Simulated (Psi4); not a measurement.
C2H5BClN, singlet, at a GFN2-xTB geometry; CAM-B3LYP/cc-pVTZ in Psi4.

Input for Psi4:
```
memory 2 GB

molecule mol {
0 1
  B     0.983664   -1.058191   -0.104461
  H     1.327767   -1.627880    0.874811
  H     1.754914   -1.047775   -1.002771
  Cl   -0.687660   -1.644475   -0.665489
  C    -0.262875    2.682515    0.772064
  C     0.267854    1.390772    0.490664
  N     0.695821    0.349287    0.265155
  H    -1.349925    2.614721    0.829290
  H     0.012538    3.377337   -0.021619
  H     0.125979    3.045893    1.723457
}

set basis cc-pvtz
set reference rks

energy('cam-b3lyp')
print_variables()
```

Q: Write the output that Psi4 gives for this input, abridged.

A: 
```
   => Loading Basis Set <=

    Name: CC-PVTZ
    Role: ORBITAL
    Keyword: BASIS

         ---------------------------------------------------------
                                   SCF
               by Justin Turney, Rob Parrish, Andy Simmonett
                          and Daniel G. A. Smith
                              RKS Reference
         ---------------------------------------------------------

  ==> Geometry <==

    Molecular point group: c1
    Full point group: C1

    Geometry (in Angstrom), charge = 0, multiplicity = 1:

       Center              X                  Y                   Z               Mass
    ------------   -----------------  -----------------  -----------------  -----------------
         B            1.000827794970    -0.957396807943    -0.069258536279    11.009305360000
         H            1.344930794970    -1.527085807943     0.910013463721     1.007825032230
         H            1.772077794970    -0.946980807943    -0.967568536279     1.007825032230
         CL          -0.670496205030    -1.543680807943    -0.630286536279    34.968852682000
         C           -0.245711205030     2.783309192057     0.807266463721    12.000000000000
         C            0.285017794970     1.491566192057     0.525866463721    12.000000000000
         N            0.712984794970     0.450081192057     0.300357463721    14.003074004430
         H           -1.332761205030     2.715515192057     0.864492463721     1.007825032230
         H            0.029701794970     3.478131192057     0.013583463721     1.007825032230
         H            0.143142794970     3.146687192057     1.758659463721     1.007825032230

  Running in c1 symmetry.

  Rotational constants: A =      0.37220  B =      0.05989  C =      0.05276 [cm^-1]
  Rotational constants: A =  11158.35562  B =   1795.46264  C =   1581.78291 [MHz]
  Nuclear repulsion =  184.227284843357893

  Charge       = 0
  Multiplicity = 1
  Electrons    = 46
  Nalpha       = 23
  Nbeta        = 23

  ==> Algorithm <==

  SCF Algorithm Type is DF.
  DIIS enabled.
  MOM disabled.
  Fractional occupation disabled.
  Guess Type is SAD.
  Energy threshold   = 1.00e-06
  Density threshold  = 1.00e-06
  Integral threshold = 1.00e-12

  ==> Primary Basis <==

  Basis Set: CC-PVTZ
    Blend: CC-PVTZ
    Number of shells: 82
    Number of basis functions: 224
    Number of Cartesian functions: 254
    Spherical Harmonics?: true
    Max angular momentum: 3

  ==> DFT Potential <==

   => LibXC <=

    Version 7.1.2
    S. Lehtola, C. Steigemann, M. J. T. Oliveira, and M. A. L. Marques,  SoftwareX 7, 1–5 (2018) (10.1016/j.softx.2017.11.002)

   => Composite Functional: CAM-B3LYP <=

    CAM-B3LYP Hyb-GGA Exchange-Correlation Functional

    T. Yanai, D. P. Tew, and N. C. Handy,  Chem. Phys. Lett. 393, 51 (2004) (10.1016/j.cplett.2004.06.011)

    Deriv               =              1
    GGA                 =           TRUE
    Meta                =          FALSE

    Exchange Hybrid     =           TRUE
    MP2 Hybrid          =          FALSE

   => Exchange Functionals <=

    0.3500         Becke 88 [omega = 0.3300]
    0.4600   Short-range recipe for B88 functional - erf [omega = 0.3300]

   => Exact (HF) Exchange <=

    0.4600            HF,LR [omega = 0.3300]
    0.1900               HF

   => Correlation Functionals <=

    0.1900   Vosko, Wilk & Nusair (VWN5)
    0.8100   Lee, Yang & Parr

   => LibXC Density Thresholds  <==

    XC_HYB_GGA_XC_CAM_B3LYP:  1.00E-14

   => Molecular Quadrature <=

    Radial Scheme          =       TREUTLER
    Pruning Scheme         =           NONE
    Nuclear Scheme         =       TREUTLER

    Blocking Scheme        =         OCTREE
    BS radius alpha        =              1
    Pruning alpha          =              1
    Radial Points          =             75
    Spherical Points       =            302
    Total Points           =         215323
    Total Blocks           =           1668
[...]

  ==> Integral Setup <==

  SCF_SUBTYPE=INCORE selected. In-core MEM_DF algorithm will be used.
  Using in-core AOs.

  ==> MemDFJK: Density-Fitted J/K Matrices <==

    J tasked:                   Yes
    K tasked:                   Yes
    wK tasked:                  Yes
    Omega:                3.300E-01
    Algorithm:                 Core
    Schwarz Cutoff:           1E-12
    Mask sparsity (%):       5.7518
    Fitting Condition:        1E-10

   => Auxiliary Basis Set <=

  Basis Set: (CC-PVTZ AUX)
    Blend: CC-PVTZ-JKFIT
    Number of shells: 187
    Number of basis functions: 587
    Number of Cartesian functions: 704
    Spherical Harmonics?: true
    Max angular momentum: 4

  Minimum eigenvalue in the overlap matrix is 3.9960393774E-04.
  Reciprocal condition number of the overlap matrix is 5.7820562939E-05.
    Using symmetric orthogonalization.

  ==> Pre-Iterations <==

  SCF Guess: Superposition of Atomic Densities via on-the-fly atomic UHF (no occupation information).

   -------------------------
    Irrep   Nso     Nmo
   -------------------------
     A        224     224
   -------------------------
    Total     224     224
   -------------------------

  ==> Iterations <==

                           Total Energy        Delta E     RMS |[F,P]|

   @DF-RKS iter SAD:  -618.31890727280779   -6.18319e+02   0.00000e+00
   @DF-RKS iter   1:  -618.80116816558211   -4.82261e-01   3.23028e-03 DIIS/ADIIS
   @DF-RKS iter   2:  -618.73296706117981    6.82011e-02   3.78776e-03 DIIS/ADIIS
   @DF-RKS iter   3:  -619.01803160639713   -2.85065e-01   1.07639e-03 DIIS/ADIIS
   @DF-RKS iter   4:  -619.04168422791565   -2.36526e-02   1.52628e-04 DIIS/ADIIS
   @DF-RKS iter   5:  -619.04219951714310   -5.15289e-04   3.30494e-05 DIIS
   @DF-RKS iter   6:  -619.04222534973428   -2.58326e-05   8.01944e-06 DIIS
   @DF-RKS iter   7:  -619.04222697563978   -1.62591e-06   2.27903e-06 DIIS
   @DF-RKS iter   8:  -619.04222713188119   -1.56241e-07   4.24555e-07 DIIS
  Energy and wave function converged.

  ==> Post-Iterations <==

   Electrons on quadrature grid:
      Ntotal   =   46.0000185542 ; deviation = 1.855e-05

    Orbital Energies [Eh]
    ---------------------

    Doubly Occupied:

[...]
    Virtual:

[...]
    Final Occupation by Irrep:
              A
    DOCC [    23 ]
    NA   [    23 ]
    NB   [    23 ]

  @DF-RKS Final Energy:  -619.04222713188119

   => Energetics <=

    Nuclear Repulsion Energy =            184.2272848433578929
    One-Electron Energy =               -1214.0505712489880352
    Two-Electron Energy =                 449.4961617490303070
    DFT Exchange-Correlation Energy =     -38.7151024752813342
    Empirical Dispersion Energy =           0.0000000000000000
    VV10 Nonlocal Energy =                  0.0000000000000000
    Total Energy =                       -619.0422271318811909

Computation Completed

Properties will be evaluated at   0.000000,   0.000000,   0.000000 [a0]

Properties computed using the SCF density matrix

 Multipole Moments:

 ------------------------------------------------------------------------------------
     Multipole            Electronic (a.u.)      Nuclear  (a.u.)        Total (a.u.)
 ------------------------------------------------------------------------------------

 L = 1.  Multiply by 2.5417464519 to convert [e a0] to [Debye]
 Dipole X            :         -1.6114501            1.4919928           -0.1194573
 Dipole Y            :         -5.5714470            8.7617716            3.1903246
 Dipole Z            :         -2.0970953            3.0600644            0.9629690
 Magnitude           :                                                    3.3346289

 ------------------------------------------------------------------------------------

  Variable Map:
  ----------------------------------------------------------------------------
[...]
  Array Variable Map:
  ----------------------------------------------------------------------------
[...]
[...]
```
